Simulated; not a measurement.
Task: Calculated with a radial shooting solver on a logarithmic mesh with Libxc functionals: scalar-relativistic Kohn-Sham, exchange-only LDA, spin-polarised, spherical densities, finite nucleus; open shells are filled with parallel spins first (spin-orbit coupling, left out, can overturn this in heavy ions); Fermi nuclear charge, rms radius of each element as measured or else 0.836 A^(1/3) + 0.57 fm. Response by self-consistent Sternheimer equations with the Hartree and adiabatic exchange-only LDA kernel, the relativistic mass of each level held fixed and spin-orbit coupling left out. For heavy and open-shell atoms this level of theory can miss by tens of per cent. Rank C, Kr, Si, Sg, Au2+, Ir (NIST ground configurations) by static dipole polarisability, largest first.

Result: Sg 67.46, Ir 49.71, Si 47.41, Kr 19.28, C 14.87, Au2+ 9.233 bohr^3.

Timing: 6 timed runs behind this took 0.28 to 2.9 s of wall time each (median 1.5 s), on one thread (processor not recorded).
